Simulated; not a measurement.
The numbers below are computed, except where a source is named.
Species: the protactinium ion Pa7+. Configuration: [Kr] 4d10 4f14 5s2 5p5 5d10 6s2 6p5 (not the ground configuration).

Level of theory: non-relativistic Kohn-Sham, PBE, spin-polarised, spherical densities, point nucleus; open shells are filled with parallel spins first (spin-orbit coupling, left out, can overturn this in heavy ions); relativity is left out, which matters for an element this heavy (a radial shooting solver on a logarithmic mesh with Libxc functionals).

Energy parts (Ry):
total: -49988.2298
kinetic: 49978.4509
electron-nucleus: -117989.0420
Hartree: 18869.5220
exchange-correlation: -847.1607

Orbitals (lengths in bohr, moments of r in powers of bohr; r(max) is where P^2 peaks; r(90%) holds 90 % of the orbital's charge):
| orbital | occ. | eigenvalue (Ry) | r(90%) | <r> | <r^4> | r(max) |
|---|---|---|---|---|---|---|
| 1s up | 1 | -7224.490 | 0.0295 | 0.01662 | 3.426e-07 | 0.01103 |
| 1s down | 1 | -7224.470 | 0.0295 | 0.01662 | 3.426e-07 | 0.01103 |
| 2s up | 1 | -1255.751 | 0.107 | 0.06959 | 0.00005373 | 0.05972 |
| 2s down | 1 | -1255.741 | 0.107 | 0.06959 | 0.00005373 | 0.05972 |
| 2p up | 3 | -1214.634 | 0.0946 | 0.05869 | 0.00003333 | 0.04623 |
| 2p down | 3 | -1214.617 | 0.0946 | 0.05869 | 0.00003333 | 0.04623 |
| 3s up | 1 | -320.4890 | 0.252 | 0.1734 | 0.001736 | 0.1615 |
| 3s down | 1 | -320.4769 | 0.252 | 0.1734 | 0.001736 | 0.1616 |
| 3p up | 3 | -300.4440 | 0.244 | 0.1645 | 0.001508 | 0.1514 |
| 3p down | 3 | -300.4289 | 0.244 | 0.1645 | 0.001508 | 0.1514 |
| 3d up | 5 | -262.9996 | 0.220 | 0.1426 | 0.0009655 | 0.1181 |
| 3d down | 5 | -262.9848 | 0.220 | 0.1426 | 0.0009654 | 0.1181 |
| 4s up | 1 | -85.56289 | 0.528 | 0.3709 | 0.03391 | 0.3529 |
| 4s down | 1 | -85.54135 | 0.528 | 0.3708 | 0.03389 | 0.3529 |
| 4p up | 3 | -76.35905 | 0.533 | 0.3705 | 0.03500 | 0.3497 |
| 4p down | 3 | -76.33574 | 0.533 | 0.3705 | 0.03497 | 0.3497 |
| 4d up | 5 | -59.21877 | 0.542 | 0.3673 | 0.03673 | 0.3374 |
| 4d down | 5 | -59.19419 | 0.542 | 0.3672 | 0.03668 | 0.3374 |
| 4f up | 7 | -35.53616 | 0.549 | 0.3554 | 0.03852 | 0.2873 |
| 4f down | 7 | -35.51067 | 0.549 | 0.3553 | 0.03841 | 0.2873 |
| 5s up | 1 | -23.97445 | 1.07 | 0.7628 | 0.5843 | 0.7269 |
| 5s down | 1 | -23.87705 | 1.07 | 0.7631 | 0.5851 | 0.7269 |
| 5p up | 3 | -20.40990 | 1.12 | 0.7941 | 0.7023 | 0.7493 |
| 5p down | 2 | -20.31424 | 1.12 | 0.7945 | 0.7036 | 0.7494 |
| 5d up | 5 | -14.16640 | 1.26 | 0.8761 | 1.104 | 0.8043 |
| 5d down | 5 | -14.07586 | 1.26 | 0.8766 | 1.107 | 0.8048 |
| 6s up | 1 | -8.29118 | 2.16 | 1.551 | 9.647 | 1.482 |
| 6s down | 1 | -8.21011 | 2.16 | 1.552 | 9.708 | 1.482 |
| 6p up | 3 | -7.10179 | 2.33 | 1.667 | 13.01 | 1.584 |
| 6p down | 2 | -7.02188 | 2.34 | 1.670 | 13.16 | 1.584 |

The highest occupied level is 6p down at -95.538 eV. The spin density at the nucleus is -0.3756 e/bohr^3 (1s -0.7693, 2s 0.1022, 3s 0.1957, 4s 0.1045, 5s 0.2270, 6s -0.2358).

The run behind this needed 0.18 s on one thread (processor not recorded).
